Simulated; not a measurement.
Consider the redistribution: `C#CB[SiH2][SeH]` + `CC(=O)[SiH2]N` → `N[SiH2]C(=O)[SeH]` + `C#CB[SiH2]C`.

Program: an electronic-structure code. Geometries: PBE0-D4/def2-TZVP. ΔE: electronic, gas phase. CBS: MP2 limit from def2 TZ/QZ plus the TZ coupled-cluster correction, frozen cores. Functionals use def2-TZVPP. For Se outer-core shells are correlated without core-valence functions, which leaves a few kJ/mol of doubt a bond. Scalar relativity is left out up to krypton. Each species was taken in one conformer, which may not be the lowest. Close contacts that the SMILES don't draw, and that count in the energies: Se···B 2.28 Å in `C#CB[SiH2][SeH]`.

| species | ωB97M-V energy (Eh) |
| --- | --- |
| `C#CB[SiH2][SeH]` | -2794.89552 |
| `CC(=O)[SiH2]N` | -499.89856 |
| `N[SiH2]C(=O)[SeH]` | -2862.02222 |
| `C#CB[SiH2]C` | -432.75517 |

**Question.** Work out ΔE.

**Answer.** ΔE = (-2862.02222) + (-432.75517) − (-2794.89552) − (-499.89856) = 0.01669 Eh = +10.5 kcal/mol. CCSD(T)/CBS gives +10.3 kcal/mol.

Largest T1 diagnostic among the species: 0.014.

The D4 term adds +1.0 kcal/mol with B3LYP and +0.5 kcal/mol with PBE0; it sums over pairs of atoms, weighted by their polarisabilities, and B3LYP, whose exchange is more repulsive, gets the larger term. From PBE to PBE0 (25 % exact exchange), in def2-TZVPP and without D4, ΔE moves by +1.6 kcal/mol. In def2-TZVPP, CCSD(T) changes the Hartree–Fock value by +6.9 kcal/mol (the triples alone add +0.5 kcal/mol) and MP2 changes it by +9.2 kcal/mol.

B3LYP here is the variant with VWN-RPA as its local correlation; programs differ in this.

Wall-clock times of runs on species here (10 to 12 atoms): PBE0-D4/def2-TZVPP single point (4 runs), 2.3 to 4.1 s each; B97M-V/def2-TZVPP single point, 11 s; PBE0-D4/def2-TZVP relaxation (4 runs), 26 to 65 s each; PBE0-D4/def2-TZVP vibrational analysis, 3.3 min. They ran on 4 threads of various AMD EPYC, Arm Neoverse and Intel Xeon processors. The hosts were shared, so the times are rough. The program was a development build.
